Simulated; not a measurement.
CH₄ClNSi₂ (`N#C[SiH2][SiH2]Cl`). Charge 0, multiplicity 1.

| atom | x (Å) | y (Å) | z (Å) |
| --- | --- | --- | --- |
| N1 | 0.446 | 1.672 | 2.606 |
| C2 | 0.093 | 1.404 | 1.543 |
| Si3 | -0.433 | 0.888 | -0.153 |
| Si4 | 0.334 | -1.303 | -0.467 |
| Cl5 | -0.249 | -1.883 | -2.354 |
| H6 | -1.911 | 0.971 | -0.202 |
| H7 | 0.181 | 1.834 | -1.113 |
| H8 | 1.813 | -1.362 | -0.385 |
| H9 | -0.273 | -2.222 | 0.524 |

Problem. What are the harmonic wavenumbers in cm⁻¹ at PBE0-D4/def2-TZVP (finite differences of forces, unscaled)? (An estimate is asked.)

Solution. The program gave: 37, 65, 138, 258, 325, 345, 455, 550, 562, 603, 682, 720, 741, 834, 923, 931, 2239, 2248, 2252, 2263, 2327.

Problem. Is this a minimum?

Solution. Yes, all 21 modes are real.

Problem. Give the ideal-gas thermochemistry at 298.15 K and 1 bar (rigid rotor, harmonic oscillator; point group Cs, symmetry number 1).

Solution. Zero-point energy 116.6 kJ/mol; H(298) − E = 139.2 kJ/mol; entropy 371.8 J/(mol·K), of which translation 168.7, rotation 118.2, vibration 84.8; G(298) − E = 28.4 kJ/mol. Modes under 100 cm⁻¹ are hindered rotations or soft bends, so the harmonic entropy is rough.

Wall-clock times of runs on this molecule (9 atoms): PBE0-D4/def2-TZVP relaxation, 29 s; PBE0-D4/def2-TZVP vibrational analysis, 1.8 min. They ran on 4 threads of Arm Neoverse V2. The hosts were shared with other jobs. The program was a development build.
